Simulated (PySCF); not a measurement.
The group X on SiH2Cl-X is varied. Gas-phase values, no solvent. One relaxed conformer stands for each flexible species; it need not be the lowest. Strings in code marks are SMILES.

Delta-SCF ions had no search for a lower state. 

A: X = fluoro
B: X = methylamino
C: X = acetyl
D: X = boryl (`Cl[SiH2]B`)

Rank these by vertical ionisation energy (Delta-SCF) (lowest first), as PBE0-D4/def2-TZVP in PySCF 2.14.0 gives it.

C (9.27 eV), B (9.44 eV), D (10.44 eV), A (11.71 eV)
